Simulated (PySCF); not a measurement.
Species: Ag(PMe3)F, C3H9AgFP (singlet state).
Cartesian coordinates in Å at the PBE0-D3(BJ)/def2-SVP level; atoms count from 1:
```
atom  x, y, z in Å
Ag1    0.0190   -0.0158   -2.5639
P2     0.0011   -0.0072   -0.2639
C3     1.2725   -1.0577    0.5247
C4     0.2686    1.6302    0.5030
C5    -1.5590   -0.5835    0.4950
H6     1.1988   -1.0210    1.6227
H7     2.2699   -0.7157    0.2128
H8     1.1479   -2.0956    0.1839
H9     1.2344    2.0333    0.1662
H10   -0.5203    2.3203    0.1707
H11    0.2625    1.5665    1.6022
H12   -2.3840    0.0610    0.1589
H13   -1.7702   -1.6084    0.1579
H14   -1.5025   -0.5634    1.5944
F15    0.0286   -0.0191   -4.5206
```

Method: PBE0-D3(BJ)/def2-SVP geometry optimisation, gas phase, def2 core potentials past Kr in PySCF 2.14.0.

Take the most abundant isotopes and a rigid rotor. 

Problem. Give the principal moments of inertia and the rotational constants in MHz.

Solution. Ia = 140.87, Ib = 594.99, Ic = 595.08 u·Å²; 505379 MHz·u·Å²/I gives A = 3588, B = 849.4, C = 849.3 MHz.

Problem. Classify the top.

Solution. A prolate symmetric top, as the point group C3v requires two equal moments. Ray's parameter κ = (2B − A − C)/(A − C) = -1.000; −1 is the prolate and +1 the oblate limit.

Problem. Where do the R-branch lines fall?

Solution. The dipole of 9.17 D lies along the symmetry axis, so ΔK = 0 and J+1 ← J falls at 2B(J+1) for every K: 1.70 GHz, 3.40 GHz, 5.10 GHz, 6.79 GHz, 8.49 GHz for J = 0 to 4.

PBE0-D3(BJ)/def2-SVP frequencies: not computed here. Zero-point vibration and centrifugal distortion are left out.

The run took 58 s wall on one thread, Arm Neoverse V2 (aarch64), no GPU (shared host), and the process peaked at 0.60 GiB of memory. These figures are those of the optimisation.
